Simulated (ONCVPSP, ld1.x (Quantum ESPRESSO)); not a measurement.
# Pseudopotentials across the periodic table

Generated with ld1.x 7.5 (TM, RRKJ, ultrasoft, PAW), atompaw 4.2 or ONCVPSP 4.0.1. The cutoff is in Ry: for ld1.x and atompaw files where the sum of valence levels is converged to 10 mRy in a Bessel basis, for ONCV files where the hardest occupied wave has 1 mHa per electron of residual kinetic energy. The error is the largest all-electron minus pseudo excitation energy over each file’s own test configurations (ionisations up to +4, promotions, holes and added fractions of an electron), all of which were solved. The labels leave out finer settings (local radius, basis sizes, second energies), which also bear on the numbers. Spin-polarised tests are not counted. The rows are a selection from randomly drawn settings: files with unsolved tests, undetermined cutoffs or missed reference levels are left out.

A true bound ghost makes a file unfit for plane-wave use even where its test errors are small: the radial tests pick states by their node count and pass the ghost by.

```tsv
element	potential	cutoff (Ry)	largest error (meV)	bound ghosts
Mg	ONCV, PBE, scalar-relativistic, rc 1.10/0.80 (sp), local smoothed, core correction no, reference 2s2 2p6 3s1.5, qcut 8.6/18.8, projectors 2/2	240	-0.5	none
Zn	ONCV, PBEsol, scalar-relativistic, rc 1.22/1.00/1.48 (spd), local smoothed, core correction yes, reference 3s2 3p6 3d10 4s2, qcut 12.6/19.3/14, projectors 3/2/2	200	+11	none
Ge	ONCV, PBE, scalar-relativistic, rc 1.95/1.95 (sp), local s, core correction yes, reference 4s2 4p2, qcut 4/4.4, projectors 0/1	15	-18	none
Br	ONCV, LDA (Perdew-Zunger), scalar-relativistic, rc 0.85/0.85/0.85 (spd), local d, core correction no, reference 3s2 3p6 3d10 4s2 4p5, qcut 11.8/19.3/15.4, projectors 2/2/0	481	-6.2	s
Xe	TM, Wu–Cohen, scalar-relativistic, rc 1.35/2.10/1.05 (spd), local d, core correction yes, reference 4d10 5s2 5p6	140	-395	s, p
Ra	ONCV, PBE, scalar-relativistic, rc 2.30/2.75/2.30 (spd), local d, core correction yes, reference 6s2 6p6 7s2, qcut 5.3/4/4.7, projectors 4/2/0	19	-8.7	none
U	ONCV, LDA (Perdew-Wang 92), fully relativistic, rc 2.98/4.28/4.48/1.88 (spdf), local smoothed, core correction yes, reference 5f3 6s2 6p6 6d1 7s1.5 7p0.5, qcut 4.7/4.5/5.1/12.9, projectors 2/2/1/2	104	-5.7	none
```

(1) Fill in the row for Rh: ONCV, LDA (Perdew-Wang 92), scalar-relativistic, rc 1.10/1.05/1.95 (spd), local smoothed, core correction no, reference 4s2 4p6 4d7, qcut 6.9/8.2/7.5, projectors 2/2/2.

(2) Fill in the row for Co: ONCV, PW91, fully relativistic, rc 2.35/2.15/1.40 (spd), local smoothed, core correction yes, reference 3d7 4s1, qcut 2.4/4.1/11.4, projectors 1/1/2.

Answers

(1) cutoff 236 Ry, largest error +10 meV, bound ghosts: none.

(2) cutoff 99 Ry, largest error -1676 meV, bound ghosts: s, p3/2, p1/2.

Run times: 9 timed runs behind this needed 2.4 to 14 s of wall time each (median 4.9 s), on one thread (processor not recorded).
